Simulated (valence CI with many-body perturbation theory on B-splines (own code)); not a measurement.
**Forbidden lines of Db XCIX**

Calculated by valence CI with perturbative core correlation (CI+MBPT): five valence electrons over a frozen Dirac-Fock core [He], radial functions for each j: 11 s, 11 p, 10 d, 8 f, 5 g, 2 h, with the one-electron correlation potential Σ1 (screened to all orders), the two-electron term Σ2, the three-electron term Σ3, Breit, model QED; selected single and double excitations, second order for the rest, scaled by the run's own slope (own B-spline code, finite nucleus).

The last digits are not significant, and no measured levels were compared; by estimate large intervals hold to a few tenths of a per cent, small ones and those within an open d or f shell to about a per cent. Among the levels kept, up to 6500 cm⁻¹ of a level comes from second order outside the variational space, and about a tenth of that is noise between levels of different J, which matters for small intervals.

Lines 51 to 95 of 95 in falling wavelength, among levels below 32327 eV, chosen from the decays that carry over 1 % of a level's rate. Wavelengths and rates use the calculated energies. Electric multipoles are in the length gauge, E1 and E2 with the static RPA response of the core. Weak lines are less certain than strong ones. Lines between different terms over intervals too small for the method are left out, as are lines whose strength nearly cancels. The highest levels of a list are the least certain.

Levels are named by their leading jj configuration (3d3/2^4 stands for four electrons in 3d with j = 3/2), which in mixed levels can hold well under half, so a name can repeat and another be missing. Letters in brackets count levels of one name in rising energy.

| λ vac (Å) | Upper | Lower | Type | A (s⁻¹) | Branch % |
| --- | --- | --- | --- | --- | --- |
| 0.6322 | (2s^2 2p1/2^2 3p3/2) J=3/2 | (2s^2 2p1/2^2 2p3/2) J=3/2 | E2 | 1.19e+13 | 14.8 |
| 0.6317 | (2s^2 2p1/2 2p3/2 3p3/2) J=5/2 [a] | (2s^2 2p1/2 2p3/2^2) J=5/2 | E2 | 1.89e+12 | 2.3 |
| 0.6316 | (2s^2 2p1/2 2p3/2 3p3/2) J=1/2 [a] | (2s^2 2p1/2 2p3/2^2) J=5/2 | E2 | 2.80e+12 | 3.3 |
| 0.6315 | (2s^2 2p1/2 2p3/2 3p3/2) J=3/2 [a] | (2s^2 2p1/2 2p3/2^2) J=5/2 | E2 | 6.50e+12 | 7.4 |
| 0.6315 | (2s^2 2p1/2 2p3/2 3p3/2) J=7/2 | (2s^2 2p1/2 2p3/2^2) J=5/2 | E2 | 8.58e+12 | 9.8 |
| 0.6312 | (2s^2 2p1/2 2p3/2 3p3/2) J=5/2 [a] | (2s^2 2p1/2 2p3/2^2) J=3/2 | E2 | 7.61e+12 | 9.1 |
| 0.6311 | (2s^2 2p1/2 2p3/2 3p3/2) J=1/2 [a] | (2s^2 2p1/2 2p3/2^2) J=3/2 | E2 | 6.84e+12 | 8.0 |
| 0.6310 | (2s^2 2p1/2 2p3/2 3p3/2) J=3/2 [a] | (2s^2 2p1/2 2p3/2^2) J=3/2 | E2 | 2.84e+12 | 3.2 |
| 0.6310 | (2s^2 2p1/2 2p3/2 3p3/2) J=7/2 | (2s^2 2p1/2 2p3/2^2) J=3/2 | E2 | 9.65e+11 | 1.1 |
| 0.6285 | (2s^2 2p1/2 2p3/2 3p3/2) J=1/2 [b] | (2s^2 2p1/2 2p3/2^2) J=5/2 | E2 | 1.55e+13 | 14.5 |
| 0.6280 | (2s^2 2p1/2 2p3/2 3p3/2) J=1/2 [b] | (2s^2 2p1/2 2p3/2^2) J=3/2 | E2 | 8.57e+12 | 8.0 |
| 0.6135 | (2s 2p1/2^2 2p3/2 3d5/2) J=9/2 | (2s 2p1/2^2 2p3/2^2) J=5/2 | M2 | 1.35e+12 | 52.6 |
| 0.6135 | (2s 2p1/2^2 2p3/2 3d5/2) J=9/2 | (2s 2p1/2^2 2p3/2^2) J=5/2 | E3 | 8.97e+10 | 3.5 |
| 0.6115 | (2s^2 2p1/2 2p3/2 3d5/2) J=9/2 | (2s^2 2p1/2 2p3/2^2) J=5/2 | M2 | 1.36e+12 | 45.2 |
| 0.6115 | (2s^2 2p1/2 2p3/2 3d5/2) J=9/2 | (2s^2 2p1/2 2p3/2^2) J=5/2 | E3 | 9.13e+10 | 3.0 |
| 0.6113 | (2s^2 2p1/2 2p3/2 3d5/2) J=7/2 [a] | (2s^2 2p1/2 2p3/2^2) J=3/2 | M2 | 1.12e+12 | 1.1 |
| 0.4670 | (2s^2 2p1/2^2 4p3/2) J=3/2 | (2s^2 2p1/2^2 2p3/2) J=3/2 | E2 | 4.81e+12 | 2.6 |
| 0.4604 | (2s^2 2p1/2^2 4f7/2) J=7/2 | (2s^2 2p1/2^2 2p3/2) J=3/2 | E2 | 5.34e+13 | 3.9 |
| 0.4520 | (2s^2 2p1/2 2p3/2 3p3/2) J=5/2 [a] | (2s^2 2p1/2^2 2p3/2) J=3/2 | E2 | 2.29e+12 | 2.8 |
| 0.4520 | (2s^2 2p1/2 2p3/2 3p3/2) J=5/2 [a] | (2s^2 2p1/2^2 2p3/2) J=3/2 | M1 | 1.68e+12 | 2.0 |
| 0.4519 | (2s^2 2p1/2 2p3/2 3p3/2) J=1/2 [a] | (2s^2 2p1/2^2 2p3/2) J=3/2 | E2 | 5.30e+12 | 6.2 |
| 0.4519 | (2s^2 2p1/2 2p3/2 3p3/2) J=1/2 [a] | (2s^2 2p1/2^2 2p3/2) J=3/2 | M1 | 1.13e+12 | 1.3 |
| 0.4519 | (2s^2 2p1/2 2p3/2 3p3/2) J=3/2 [a] | (2s^2 2p1/2^2 2p3/2) J=3/2 | E2 | 1.04e+13 | 11.8 |
| 0.4519 | (2s^2 2p1/2 2p3/2 3p3/2) J=7/2 | (2s^2 2p1/2^2 2p3/2) J=3/2 | E2 | 1.17e+13 | 13.4 |
| 0.4511 | (2s^2 2p1/2 2p3/2 3p3/2) J=3/2 [b] | (2s^2 2p1/2^2 2p3/2) J=3/2 | M1 | 1.72e+12 | 2.1 |
| 0.4511 | (2s^2 2p1/2 2p3/2 3p3/2) J=3/2 [b] | (2s^2 2p1/2^2 2p3/2) J=3/2 | E2 | 1.69e+12 | 2.1 |
| 0.4510 | (2s^2 2p1/2 2p3/2 3p3/2) J=5/2 [b] | (2s^2 2p1/2^2 2p3/2) J=3/2 | E2 | 9.98e+12 | 11.5 |
| 0.4503 | (2s^2 2p1/2 2p3/2 3p3/2) J=1/2 [b] | (2s^2 2p1/2^2 2p3/2) J=3/2 | E2 | 6.70e+12 | 6.2 |
| 0.4432 | (2s 2p1/2^2 2p3/2 3p3/2) J=7/2 | (2s^2 2p1/2^2 2p3/2) J=3/2 | M2 | 8.88e+11 | 1.1 |
| 0.4415 | (2s^2 2p1/2 2p3/2 3d5/2) J=9/2 | (2s^2 2p1/2^2 2p3/2) J=3/2 | E3 | 3.62e+11 | 12.1 |
| 0.4406 | (2s 2p1/2^2 2p3/2 3d3/2) J=5/2 [a] | (2s^2 2p1/2^2 2p3/2) J=3/2 | E2 | 5.22e+13 | 6.4 |
| 0.4405 | (2s 2p1/2^2 2p3/2 3d3/2) J=7/2 | (2s^2 2p1/2^2 2p3/2) J=3/2 | E2 | 8.89e+13 | 21.1 |
| 0.4405 | (2s 2p1/2^2 2p3/2 3d3/2) J=3/2 [a] | (2s^2 2p1/2^2 2p3/2) J=3/2 | E2 | 1.85e+13 | 1.2 |
| 0.4383 | (2s 2p1/2^2 2p3/2 3d3/2) J=3/2 [b] | (2s^2 2p1/2^2 2p3/2) J=3/2 | E2 | 6.73e+13 | 4.0 |
| 0.4382 | (2s 2p1/2^2 2p3/2 3d3/2) J=5/2 [b] | (2s^2 2p1/2^2 2p3/2) J=3/2 | E2 | 4.49e+13 | 4.2 |
| 0.4379 | (2s 2p1/2^2 2p3/2 3d3/2) J=1/2 [b] | (2s^2 2p1/2^2 2p3/2) J=3/2 | E2 | 8.89e+13 | 4.9 |
| 0.4328 | (2s 2p1/2^2 2p3/2 3d5/2) J=5/2 [a] | (2s^2 2p1/2^2 2p3/2) J=3/2 | E2 | 7.74e+13 | 1.4 |
| 0.4325 | (2s 2p1/2^2 2p3/2 3d5/2) J=3/2 [a] | (2s^2 2p1/2^2 2p3/2) J=3/2 | E2 | 1.49e+14 | 2.7 |
| 0.4321 | (2s 2p1/2^2 2p3/2 3d5/2) J=1/2 | (2s^2 2p1/2^2 2p3/2) J=3/2 | E2 | 1.52e+14 | 2.2 |
| 0.4308 | (2s 2p1/2^2 2p3/2 3d5/2) J=7/2 [b] | (2s^2 2p1/2^2 2p3/2) J=3/2 | E2 | 9.08e+13 | 3.7 |
| 0.4168 | (2s^2 2p1/2^2 5p3/2) J=3/2 | (2s^2 2p1/2^2 2p3/2) J=3/2 | E2 | 2.13e+12 | 1.3 |
| 0.4148 | (2s^2 2p1/2^2 5f5/2) J=5/2 | (2s^2 2p1/2^2 2p3/2) J=3/2 | E2 | 8.24e+12 | 1.1 |
| 0.4141 | (2s^2 2p1/2^2 5f7/2) J=7/2 | (2s^2 2p1/2^2 2p3/2) J=3/2 | E2 | 3.41e+13 | 4.6 |
| 0.3929 | (2s^2 2p1/2^2 6f5/2) J=5/2 | (2s^2 2p1/2^2 2p3/2) J=3/2 | E2 | 5.36e+12 | 1.2 |
| 0.3925 | (2s^2 2p1/2^2 6f7/2) J=7/2 | (2s^2 2p1/2^2 2p3/2) J=3/2 | E2 | 2.27e+13 | 5.2 |

Timing: a run of the calculation behind this needed 1.9 min of wall time on one thread of Arm Neoverse V1. The host was shared, so the time is rough.
